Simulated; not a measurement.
Vertical singlet–triplet gap (eV) of eight compounds of closed-shell metals: PBE beside CAM-B3LYP, computed with an electronic-structure code for isolated molecules in the bases named; differences from unrounded values. The eight are the first of their class met in an unordered collection, after screening for sound electronic states; none was chosen by its value. Functionals give these values as differences of separate SCF runs (ΔSCF), EOM-CCSD as a root; each molecule has one DFT geometry for both levels.

```
molecule                                                                                                                                           basis  CAM-B3LYP   PBE  difference
---------------------------------------------------------------------------------------------------------------------------------------------  ---------  ---------  ----  ----------
CH₃AlCl₂O, SMILES C[O][Al]([Cl])[Cl]                                                                                                           def2-SVPD       6.50  5.48       -1.02
Al2(mu-H)2(F)4 (Al2F4H2), SMILES [F][AlH][F].[F][AlH][F] (of the two monomers; the molecule is their bridged dimer), neutral, multiplicity 1   def2-SVPD       7.14  6.10       -1.04
Al(Cl)(OH)2(NH3) (AlClH5NO2), SMILES N.[OH][Al]([OH])[Cl] (of its parts, which are bonded in the computed structure), neutral, multiplicity 1  def2-SVPD       6.91  5.65       -1.26
GaFClBr, SMILES [F][Ga]([Cl])[Br]                                                                                                              def2-SVPD       5.54  4.89       -0.65
Ga(F)(OMe)(NH2) (CH5FGaNO), SMILES [O]([Ga]([NH2])[F])C                                                                                        def2-SVPD       5.34  4.55       -0.79
FGaH6Si2, SMILES [F][Ga]([SiH3])[SiH3]                                                                                                         def2-SVPD       3.64     ?           ?
CF2GaNO, SMILES [F][Ga]([N]=C=O)[F]                                                                                                            def2-SVPD       6.14     ?           ?
BrH3MgOSi, SMILES [SiH3][O][Mg][Br]                                                                                                            def2-SVPD       5.54     ?           ?
```

**Question.** Complete the blanks. (An estimate is asked for; the answer gives what the named calculation found.)

**Answer.** 
- CF2GaNO, SMILES [F][Ga]([N]=C=O)[F], PBE: 5.57
- CF2GaNO, SMILES [F][Ga]([N]=C=O)[F], difference: -0.58
- BrH3MgOSi, SMILES [SiH3][O][Mg][Br], PBE: 4.48
- BrH3MgOSi, SMILES [SiH3][O][Mg][Br], difference: -1.05
- FGaH6Si2, SMILES [F][Ga]([SiH3])[SiH3], PBE: 3.26
- FGaH6Si2, SMILES [F][Ga]([SiH3])[SiH3], difference: -0.38

PBE lies below CAM-B3LYP in 8 and above it in 0 of the eight; the mean signed difference is -0.85 and the largest -1.26 eV.
